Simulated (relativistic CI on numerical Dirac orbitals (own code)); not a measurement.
**Bk LXXI: sensitivity of the levels to the model**

Base calculation: Dirac-Coulomb-Breit CI, separate exchange-only KLI orbitals for each configuration, a model potential for QED, unscaled Slater integrals.

Configurations in the expansion (outside the closed core [Ne]): 3s2.3p6.3d9, 3s2.3p5.3d10, 3s.3p6.3d10, 3s2.3p6.3d8.4s, 3s2.3p6.3d8.4p, 3s2.3p4.3d10.4s, 3s2.3p6.3d8.4d, 3s2.3p5.3d9.4s, 3s2.3p6.3d8.4f, 3s2.3p4.3d10.4p, 3s2.3p4.3d10.4d, 3s2.3p5.3d9.4p, 3s2.3p6.3d7.4s2, 3s.3p5.3d10.4s, 3s2.3p6.3d7.4s.4p, 3s2.3p5.3d9.4d, 3s.3p5.3d10.4p, 3s2.3p6.3d8.5s, 3s2.3p5.3d9.4f, 3s2.3p6.3d7.4s.4d, 3s.3p6.3d9.4s, 3s2.3p6.3d7.4p2, 3s.3p5.3d10.4d, 3s2.3p5.3d8.4s2, 3s2.3p6.3d8.5p, 3s2.3p6.3d7.4p.4d, 3p6.3d10.4s, 3s2.3p6.3d8.5d, 3s.3p6.3d9.4p, 3s2.3p5.3d8.4s.4p, 3s2.3p6.3d8.5f, 3s2.3p6.3d8.5g, 3s2.3p6.3d7.4d2, 3p6.3d10.4p, 3s2.3p5.3d8.4s.4d, 3s2.3p5.3d8.4p2. Levels of other configurations are missing.

Variants: (1) Breit term removed; (2) QED terms removed. Shifts of the energy above 3s2.3p6.3d9 2D_5/2, in eV, for the lowest level and the first level of each name with at least 55 % of one term (blank where a level changes its place among those of its configuration and J or its character, or is not in the variant):

```csv
Level,Base,Δ(1),Δ(2)
3s2.3p6.3d9 2D_5/2,0.00,0.00,0.00
3s2.3p6.3d9 2D_3/2,243.48,+3.98,-0.55
3s2.3p5.3d10 2P°_3/2,799.92,+6.35,+2.33
3s2.3p5.3d10 2P°_1/2,2030.85,+18.49,+2.17
3s.3p6.3d10 2S_1/2,2408.39,+7.81,+13.24
3s2.3p6.3d8.4s 4F_9/2,3080.68,+3.14,-4.91
3s2.3p6.3d8.4s 2F_7/2,3085.27,+2.84,-4.90
3s2.3p6.3d8.4s 2S_1/2,3126.16,-1.00,-4.89
3s2.3p6.3d8.4p 2P°_1/2,3282.34,-4.65,-0.92
3s2.3p6.3d8.4s 4F_7/2,3323.73,+6.58,-5.45
3s2.3p6.3d8.4s 4F_5/2,3325.12,+6.25,-5.45
3s2.3p6.3d8.4s 2G_9/2,3343.61,+8.45,-5.45
3s2.3p6.3d8.4s 2G_7/2,3344.93,+8.03,-5.44
3s2.3p6.3d8.4s 2P_1/2,3349.03,+4.10,-5.44
3s2.3p6.3d8.4p 2H°_9/2,3499.80,+5.08,-1.47
3s2.3p6.3d8.4s 4F_3/2,3575.21,+10.13,-5.99
3s2.3p6.3d8.4p 4G°_11/2,3682.97,+4.15,-1.02
3s2.3p6.3d8.4p 4F°_9/2,3687.44,+3.71,-1.03
3s2.3p5.3d9.4s 4F°_9/2,3851.44,+9.43,-2.63
3s2.3p5.3d9.4s 2F°_7/2,3858.42,+9.28,-2.63
3s2.3p5.3d9.4s 4D°_7/2,3890.88,+8.97,-2.61
3s2.3p5.3d9.4s 2P°_1/2,3908.54,+7.07,-2.60
```

At this charge energies of transitions that change n are usually good to better than 1 %, and those within a shell (Δn = 0) to a few per cent.

Ionisation energy from the two ground configurations alone: base 8669.79 eV; Breit term removed 8679.16 eV. The NIST ASD value (theoretical) is 8670 eV.

LS names give the leading component of a level, which can be under half, so a name can repeat, a term be missing and a line seem to break the LS rules.

Cost: 3 timed runs behind this took 2.6 to 3.5 s of wall time each, on one thread (processor not recorded).
